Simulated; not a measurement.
Born–Oppenheimer molecular dynamics of C$_{2}$H$_{8}$ClGa (12 atoms, charge 0, multiplicity 1). It starts at the highest image of a converged band, a first-order saddle point between two minima.

Theory: RKS PBE0-D4/def2-SVP.

- ensemble: NVE (velocity Verlet)
- time step: 0.5 fs
- steps asked: 200
- starting velocities drawn for: 100 K
- seed: 10072

First frame:

```xyz
12
Properties=species:S:1:pos:R:3
Ga 0.015 0.148 -0.159
H 0.008 -0.026 1.522
C 1.805 -0.042 -0.922
H 2.017 -1.100 -1.142
H 1.881 0.523 -1.864
H 2.571 0.329 -0.227
C -1.787 -0.012 -0.906
H -2.180 -1.026 -0.739
H -2.463 0.702 -0.413
H -1.792 0.188 -1.988
Cl 0.056 2.523 0.952
H 0.030 1.184 1.536
```

Task: What does the run give?

Result: All steps were run.

| Property | Result |
| --- | --- |
| steps done | 200 |
| time covered | 100 fs |
| mean temperature over the second half | 97 K |
| spread of the potential energy over the second half | 2.0 meV per atom |
| mean potential energy of the second half above the start | 0.4 meV per atom |

The conserved energy stayed within 0.04 meV per atom of its start (net change 0.022 meV per atom), so the integration is sound. A run of 0.1 ps of so small a system gives no equilibrium averages. The orbitals stay closed-shell, which can raise the energy where a bond breaks towards radicals; this wasn't checked here.

Task: What happens to the structure?

Result: Between its relaxed ends the band would form Ga1–Cl11, H2–H12 and break Ga1–H2, Cl11–H12. These pairs go: Ga1–Cl11 2.62 → 3.03 Å, H2–H12 1.21 → 1.80 Å, Ga1–H2 1.69 → 1.59 Å, Cl11–H12 1.46 → 1.31 Å. In the last frame they stand as before the step (other bonds may differ from the relaxed reactants and products). It ends as C2H7Ga + ClH. Pairs count as bonded within 1.25 times the sum of covalent radii (0.12 Å more for H–H). The details hang on the random start.

Task: How do temperature and energy run in time?

Result: 
```tsv
time (fs)	T (K)	potential energy less start (eV)	conserved less start (meV/atom)
0	100	0.000	0.00
5	63	0.047	0.01
10	61	0.050	0.01
15	65	0.046	0.02
20	55	0.058	0.03
25	67	0.043	0.02
30	59	0.053	0.03
35	63	0.049	0.03
40	67	0.043	0.03
45	66	0.044	0.03
50	58	0.055	0.03
55	73	0.036	0.02
60	80	0.026	0.02
65	86	0.018	0.02
70	104	-0.006	0.02
75	88	0.016	0.03
80	103	-0.004	0.02
85	109	-0.011	0.02
90	108	-0.009	0.03
95	128	-0.035	0.02
100	110	-0.013	0.02
```

The run took 6.1 min on 4 threads of Arm Neoverse V1 (shared host), peak memory 0.3 GiB.
